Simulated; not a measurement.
```yaml
crystal:
  periodic: [false, false, false]
  atoms:
    - {symbol: Pt, position_ang: [-1.644301, 0.016638, -1.161607]}
    - {symbol: P, position_ang: [-0.817914, 0.079099, 1.159779]}
    - {symbol: C, position_ang: [-0.574003, -1.499298, 2.092132]}
    - {symbol: C, position_ang: [-1.254243, 1.252891, 2.521921]}
    - {symbol: C, position_ang: [0.919422, 0.560386, 0.650837]}
    - {symbol: P, position_ang: [0.819526, 0.084404, -1.158157]}
    - {symbol: C, position_ang: [1.783618, -1.491389, -1.244778]}
    - {symbol: C, position_ang: [1.954486, 1.263645, -2.021161]}
    - {symbol: H, position_ang: [-1.560151, -1.858957, 2.446420]}
    - {symbol: H, position_ang: [-0.165987, -2.264283, 1.404008]}
    - {symbol: H, position_ang: [0.105446, -1.376565, 2.960939]}
    - {symbol: H, position_ang: [-1.322984, 2.275983, 2.104215]}
    - {symbol: H, position_ang: [-2.251187, 0.978839, 2.920319]}
    - {symbol: H, position_ang: [-0.513065, 1.232782, 3.347524]}
    - {symbol: H, position_ang: [1.755576, 0.124847, 1.240519]}
    - {symbol: H, position_ang: [0.987683, 1.667328, 0.701596]}
    - {symbol: H, position_ang: [1.273458, -2.259428, -0.632370]}
    - {symbol: H, position_ang: [2.829317, -1.367115, -0.894624]}
    - {symbol: H, position_ang: [1.788605, -1.847949, -2.293683]}
    - {symbol: H, position_ang: [1.997258, 0.993013, -3.094776]}
    - {symbol: H, position_ang: [2.980447, 1.244776, -1.598775]}
    - {symbol: H, position_ang: [1.535287, 2.285459, -1.943121]}
    - {symbol: C, position_ang: [-2.462431, 1.656203, -1.735815]}
    - {symbol: O, position_ang: [-2.970435, 2.643437, -2.092265]}
    - {symbol: C, position_ang: [-2.366212, -1.687561, -1.675417]}
    - {symbol: O, position_ang: [-2.827237, -2.707185, -2.003651]}
basis:
  gaussian: {orbitals: def2-TZVP}
magnetization: {spin_polarized: true, initial_magnetization: 2}
hamiltonian: {xc: pbe0, dispersion: d4}
scf: {omitted_lower_state_checks: [starts]}
output: {orbitals: {seedname: orbitals}}
```

```sh
$ dft run in.yaml --threads 6 --pin off --events-out ev --progress --plain --max-ram 7833MiB
```

Problem. Does this run fit into the memory that it is given?

Solution. No. It has 477 basis functions, and the program plans for 7.66 GiB where 7.64 GiB are given.

The PBE0-D4/def2-TZVP single point behind this (26 atoms in its input) lasted 13 s of wall time on 6 threads of Intel Xeon at 2.5 GHz. The host was shared, and the program was a development build.
